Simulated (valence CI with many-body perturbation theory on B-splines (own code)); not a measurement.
# E1 line list for Mt⁵⁺

Method: valence CI with perturbative core correlation (CI+MBPT): four valence electrons over a frozen Dirac-Fock core [Rn] 5f14, radial functions for each j: 7 s, 7 p, 8 d, 6 f, 4 g, 1 h, with the one-electron correlation potential Σ1, the two-electron term Σ2, the three-electron term Σ3, Breit, model QED; selected CI, second order for the rest, scaled by the run's own slope (own B-spline code, finite nucleus).

No measured levels were compared; by estimate terms of the open shell hold to 2 to 4 % of their energy, and close levels can change places; different configurations can be misplaced against each other by 1,000 to 8,000 cm⁻¹. Among the levels kept, up to 320 cm⁻¹ of a level comes from second order outside the variational space, and about a tenth of that is noise between levels of different J, which matters for small intervals. The start configuration was taken from a lighter ion of the sequence.

Lines 1 to 50 of 600 in falling wavelength, among levels below 251950 cm⁻¹, chosen from the strongest by gf and those to the six lowest levels. Wavelengths and rates use the calculated energies, so an error of 2000 cm⁻¹ moves a line at 155.3 nm by 3.1 % and its rate by three times that or more. Electric multipoles are in the length gauge, E1 and E2 with the static RPA response of the core. Weak lines are less certain than strong ones. Lines between different terms over intervals too small for the method are left out, as are lines whose strength nearly cancels. Where a level lies close to another of its J and parity, the split of strength between their lines is uncertain. The highest levels of a list are the least certain.

Levels are named by their leading jj configuration (3d3/2^4 stands for four electrons in 3d with j = 3/2), which in mixed levels can hold well under half, so a name can repeat and another be missing. Letters in brackets count levels of one name in rising energy.

```csv
λ vac (nm),Upper,Lower,A (s⁻¹),S (a.u.) with core polarisation,S without
155.3,(6d3/2^2 7s 7p1/2) J=3,(6d3/2^2 7s^2) J=2,1.26e+08,1.64e+00,2.24e+00
149.8,(6d3/2 6d5/2^2 7p1/2) J=4 [c],(6d3/2 6d5/2^2 7s) J=3 [d],1.56e+08,2.33e+00,3.14e+00
146.0,(6d5/2^2 7s 7p1/2) J=3 [a],(6d5/2^2 7s^2) J=2,1.28e+08,1.38e+00,1.90e+00
146.0,(6d3/2 6d5/2 7s 7p1/2) J=5,(6d3/2 6d5/2 7s^2) J=4,1.20e+08,2.03e+00,2.80e+00
145.6,(6d5/2^3 7p1/2) J=3,(6d5/2^3 7s) J=2 [b],1.06e+08,1.13e+00,1.53e+00
144.6,(6d3/2^2 6d5/2 7p1/2) J=4 [a],(6d3/2^2 6d5/2 7s) J=3 [b],1.39e+08,1.86e+00,2.52e+00
141.7,(6d3/2^2 6d5/2 7p1/2) J=3 [c],(6d3/2 6d5/2^2 7s) J=2 [a],8.98e+07,8.83e-01,1.19e+00
141.2,(6d3/2^2 6d5/2 7p1/2) J=5,(6d3/2^2 6d5/2 7s) J=4 [b],2.22e+08,3.40e+00,4.60e+00
140.7,(6d3/2 6d5/2^2 7p1/2) J=2 [e],(6d3/2 6d5/2^2 7s) J=1 [c],2.09e+08,1.43e+00,1.95e+00
140.3,(6d3/2 6d5/2^2 7p1/2) J=4 [a],(6d3/2 6d5/2^2 7s) J=3 [a],1.69e+08,2.07e+00,2.80e+00
140.2,(6d3/2 6d5/2^2 7p1/2) J=5 [a],(6d3/2 6d5/2^2 7s) J=4 [c],2.44e+08,3.65e+00,4.93e+00
139.2,(6d3/2 6d5/2^2 7p1/2) J=3 [a],(6d3/2 6d5/2^2 7s) J=3 [a],1.13e+08,1.06e+00,1.43e+00
138.8,(6d5/2^2 7s 7p1/2) J=5,(6d5/2^2 7s^2) J=4,1.54e+08,2.24e+00,3.10e+00
138.1,(6d3/2 6d5/2^2 7p1/2) J=2 [c],(6d3/2 6d5/2^2 7s) J=3 [c],1.69e+08,1.10e+00,1.49e+00
137.3,(6d3/2 6d5/2 7s 7p1/2) J=4 [c],(6d3/2 6d5/2 7s^2) J=4,1.81e+08,2.08e+00,2.88e+00
136.6,(6d5/2^3 7p1/2) J=5,(6d5/2^3 7s) J=4,2.77e+08,3.84e+00,5.20e+00
136.1,(6d3/2 6d5/2^2 7p1/2) J=6,(6d3/2 6d5/2^2 7s) J=5 [b],3.33e+08,5.38e+00,7.27e+00
136.0,(6d3/2 6d5/2 7s 7p1/2) J=3 [b],(6d3/2 6d5/2 7s^2) J=3,1.35e+08,1.17e+00,1.62e+00
135.9,(6d3/2 6d5/2^2 7p1/2) J=4 [b],(6d3/2 6d5/2^2 7s) J=4 [c],1.51e+08,1.69e+00,2.28e+00
135.8,(6d3/2 6d5/2^2 7p1/2) J=4 [a],(6d3/2 6d5/2^2 7s) J=4 [b],8.62e+07,9.58e-01,1.29e+00
135.5,(6d3/2^2 6d5/2 7p1/2) J=5,(6d3/2^2 6d5/2 7s) J=5,1.91e+08,2.58e+00,3.49e+00
135.1,(6d3/2 6d5/2^2 7p1/2) J=2 [b],(6d3/2 6d5/2^2 7s) J=3 [b],2.01e+08,1.22e+00,1.67e+00
134.7,(6d3/2 6d5/2^2 7p1/2) J=3 [a],(6d3/2 6d5/2^2 7s) J=4 [b],1.93e+08,1.63e+00,2.23e+00
134.6,(6d3/2^3 7p1/2) J=2,(6d3/2^3 7s) J=1,2.05e+08,1.23e+00,1.67e+00
134.4,(6d3/2 6d5/2^2 7p1/2) J=4 [c],(6d3/2 6d5/2^2 7s) J=4 [d],2.01e+08,2.16e+00,2.93e+00
134.1,(6d3/2^2 6d5/2 7p1/2) J=3 [b],(6d3/2^2 6d5/2 7s) J=3 [b],1.40e+08,1.16e+00,1.56e+00
133.0,(6d3/2 6d5/2^2 7p1/2) J=3 [c],(6d3/2 6d5/2^2 7s) J=4 [d],1.48e+08,1.21e+00,1.64e+00
131.1,(6d3/2 6d5/2^2 7p1/2) J=5 [b],(6d3/2 6d5/2^2 7s) J=5 [b],2.58e+08,3.15e+00,4.27e+00
130.6,(6d3/2^3 7p1/2) J=2,(6d3/2^3 7s) J=2,1.84e+08,1.01e+00,1.37e+00
129.4,(6d3/2^2 6d5/2 7p1/2) J=4 [a],(6d3/2^2 6d5/2 7s) J=4 [a],2.26e+08,2.18e+00,2.96e+00
129.0,(6d3/2 6d5/2^2 7p1/2) J=3 [d],(6d3/2 6d5/2^2 7s) J=4 [d],1.79e+08,1.32e+00,1.79e+00
128.1,(6d3/2 6d5/2^2 7p1/2) J=4 [a],(6d3/2 6d5/2^2 7s) J=5 [a],1.36e+08,1.27e+00,1.74e+00
127.8,(6d3/2^2 6d5/2 7p1/2) J=4 [b],(6d3/2^2 6d5/2 7s) J=4 [b],1.45e+08,1.34e+00,1.81e+00
127.6,(6d5/2^3 7p1/2) J=4 [a],(6d5/2^3 7s) J=5,2.32e+08,2.14e+00,2.92e+00
127.4,(6d3/2^3 7p3/2) J=3,(6d3/2 6d5/2^2 7s) J=3 [b],1.20e+08,8.56e-01,1.17e+00
126.9,(6d3/2 6d5/2 7s 7p1/2) J=2 [c],(6d5/2^3 7s) J=3,1.91e+08,9.65e-01,1.31e+00
126.7,(6d3/2^2 6d5/2 7p1/2) J=5,(6d3/2^2 6d5/2 7s) J=4 [a],9.53e+07,1.05e+00,1.43e+00
126.7,(6d5/2^3 7p1/2) J=3,(6d5/2^3 7s) J=3,1.82e+08,1.28e+00,1.75e+00
126.6,(6d3/2 6d5/2^2 7p1/2) J=3 [c],(6d3/2 6d5/2^2 7s) J=3 [c],2.29e+08,1.61e+00,2.18e+00
126.4,(6d3/2 6d5/2^2 7p1/2) J=3 [b],(6d3/2 6d5/2^2 7s) J=3 [b],2.11e+08,1.47e+00,2.00e+00
126.0,(6d3/2^2 6d5/2 7p1/2) J=2 [a],(6d3/2^2 6d5/2 7s) J=3 [a],3.53e+08,1.74e+00,2.37e+00
125.9,(6d3/2^2 6d5/2 7p1/2) J=3 [a],(6d3/2^2 6d5/2 7s) J=3 [a],3.67e+08,2.53e+00,3.44e+00
125.4,(6d3/2 6d5/2^2 7p3/2) J=4 [f],(6d5/2^2 7s^2) J=4,1.06e+08,9.29e-01,1.29e+00
124.5,(6d3/2 6d5/2 7s 7p1/2) J=2 [d],(6d5/2^3 7s) J=3,1.72e+08,8.20e-01,1.13e+00
124.5,(6d3/2 6d5/2^2 7p1/2) J=6,(6d3/2 6d5/2^2 7s) J=6,4.51e+08,5.58e+00,7.59e+00
124.0,(6d3/2^3 7p1/2) J=2,(6d3/2^2 6d5/2^2) J=1,2.61e+08,1.23e+00,1.67e+00
123.4,(6d3/2 6d5/2^2 7p1/2) J=4 [c],(6d3/2 6d5/2^2 7s) J=3 [b],1.28e+08,1.07e+00,1.45e+00
123.1,(6d3/2^2 6d5/2 7p1/2) J=4 [b],(6d3/2^2 6d5/2 7s) J=5,3.71e+08,3.08e+00,4.15e+00
122.7,(6d5/2^3 7p1/2) J=4 [b],(6d5/2^3 7s) J=5,3.02e+08,2.48e+00,3.37e+00
122.3,(6d5/2^3 7p1/2) J=5,(6d5/2^3 7s) J=5,2.75e+08,2.73e+00,3.72e+00
```

The run behind this took 6.3 min of wall time on one thread of Intel Xeon at 2.3 GHz. The host was shared with other jobs.
